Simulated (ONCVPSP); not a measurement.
## Po: variants of one ONCV potential

Base potential:

- Element: Po
- Generator: ONCVPSP 4.0.1
- Type: optimised norm-conserving Vanderbilt (ONCV)
- Functional: LDA (Perdew-Zunger)
- Relativity: scalar-relativistic
- Frozen core: [Kr] 4d10 4f14
- Valence charge: 24
- Reference configuration: 5s2 5p6 5d10 6s2 6p4
- Partial waves: 5s+6s: rc 1.50 bohr, ncon 4, nbas 8, qcut 9.8 1/bohr, 3 projectors, debl 0.5 Ha; 5p+6p: rc 1.20 bohr, ncon 5, nbas 10, qcut 12.7 1/bohr, 2 projectors; 5d: rc 1.20 bohr, ncon 4, nbas 8, qcut 7.5 1/bohr, 2 projectors, debl 1.3 Ha
- Local potential: polynomial inside 1.10 bohr (lpopt 5, dvloc0 0 Ha)
- Core correction: none

In the s channel the program set the typed energies aside and used -6.325, -0.632, 0.250 Ha.

All-electron outer shells of the reference configuration (LDA (Perdew-Zunger), scalar-relativistic, ld1.x):

```csv
shell,level (eV),outermost node (bohr),outermost maximum (bohr)
4d,-458.76,0.18,0.38
4f,-173.49,–,0.34
5s,-172.13,0.43,0.76
5p,-106.27,0.47,0.83
5d,-33.33,0.50,0.99
6s,-17.20,0.96,1.79
6p,-5.82,1.11,2.30
```

Cutoffs, loose and tight: the cutoffs (Ha) at which the residual kinetic energy of the hardest occupied pseudo-wave falls to 1 and 0.1 mHa per electron. They do not see the model core or the augmentation charge, which bear on the density cutoff. Test errors are all-electron minus pseudo excitation energies from the reference, over the configurations 5s2 5p6 5d10 6s2 6p3; 5s2 5p6 5d10 6s2 6p2; 5s2 5p6 5d10 6s2 6p1; 5s2 5p6 5d9 6s2 6p4. A dash means not determined; rows that change the core or the reference have their own tests.

A true bound ghost makes a file unfit for plane-wave use even where its test errors are small: the radial tests pick states by their node count and pass the ghost by.

```tsv
change	outcome	cutoff, loose	cutoff, tight	bound ghosts	GHOST(+) flags above zero	largest test error (meV)
base	generated, projector energies reset by the program	60 Ha	69 Ha	none	s	-22
d: rc 0.88; local potential polynomial inside 0.88 bohr (lpopt 5, dvloc0 0 Ha)	generated, projector energies reset by the program	266 Ha	319 Ha	d	s, p, d	-22
d: rc 1.06; local potential polynomial inside 1.06 bohr (lpopt 5, dvloc0 0 Ha)	generated, projector energies reset by the program	60 Ha	118 Ha	none	s	-22
d: rc 1.18	generated, projector energies reset by the program	60 Ha	69 Ha	none	s	-22
d: rc 1.42	generated, projector energies reset by the program	60 Ha	69 Ha	none	s	-22
d: rc 1.58	generated, projector energies reset by the program	60 Ha	69 Ha	none	s	-22
d: rc 1.66	generated, projector energies reset by the program	60 Ha	69 Ha	none	s, d	-22
```

Reading the sweep of the d radius (base included, trends over the rows without a ghost): The loose cutoff stays near 60 Ha. The median size of the test errors (rows with all tests solved) falls from 12.6 meV at 1.06 to 7.3 meV at 1.66 bohr, with one reversal. This runs against the usual rule that a larger radius transfers worse; these runs do not show why. Bound ghosts are found at 0.88 bohr.

Run times: 7 timed runs behind this took 5.6 to 6 s of wall time each (median 5.9 s), on one thread (processor not recorded).
